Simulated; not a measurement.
PBE against CCSD(T) for [ClGe]+. Each level is taken at its own relaxed geometries (where no basis is named, def2-TZVP; correlated levels with the program's default frozen cores; DFT functionals carry a dispersion term only where D3 is named; B3LYP without a tag has the VWN-RPA local term).

The structure compared is the lowest at CCSD(T) among those that both levels reach and that pass the checks made (modes over 15 cm⁻¹, clear bonding, no singlet with degenerate open orbitals and, where defined, T1 under 0.022 for singlets or 0.03 for open shells and <S²> within 0.1 of the pure value). Its geometry at CCSD(T):

```xyz
2

Cl     0.0543    -0.0256    -1.0297
Ge    -0.0543     0.0256     1.0297
```
Charge +1, spin multiplicity 1.

| quantity | B3LYP/6-31G* | PBE | r2SCAN | B3LYP (VWN5) | PBE0 | MP2/6-31G* | CCSD(T) | PBE − CCSD(T) |
|---|---|---|---|---|---|---|---|---|
| triplet above singlet (kcal/mol) | - | 93.8 | 90.8 | - | 91.4 | - | 91.6 | +2.2 |
| mean Cl–Ge bond of the singlet (Å) | 2.093 | 2.082 | 2.061 | 2.077 | 2.060 | 2.062 | 2.063 | +0.019 |
| highest mode of the singlet (cm⁻¹) | 482 | 486 | 508 | 493 | 511 | 518 | 513 | -27 |

A dash: that level gave no like point that passes the checks.

Energy differences are electronic, without zero-point terms. Open shells are unrestricted. Singlets are restricted at MP2/6-31G*. Singlets are unrestricted at PBE, r2SCAN, PBE0, CCSD(T), B3LYP/6-31G*, B3LYP (VWN5). CCSD(T) started from a stationary point reached with PBE0/def2-TZVP. The multiplicity alone is fixed; the levels may sit in different spatial states. 

CCSD(T) is a level with limits of its own, so these are differences from it and not errors. Atoms up to krypton are treated without relativity. Differences are taken before rounding.
Like structures have the same bonds, angles within 12° and torsions within 30°; open shells and d-metal species must also agree within 0.045 Å and 12 % in the top mode, and such a diatomic may not be both longer by over 0.015 Å and stiffer by over 3 % at one level, to screen out the grossest mismatches of electronic state.
Bonds are judged by distance (1.2 times the sum of covalent radii, 1.32 for bridging hydrogen, 1.5 where pieces are held stiffly; atoms across a flat four-ring of two O, N, S or halogen bridges, and doubly bridged s-block atoms, are not joined).
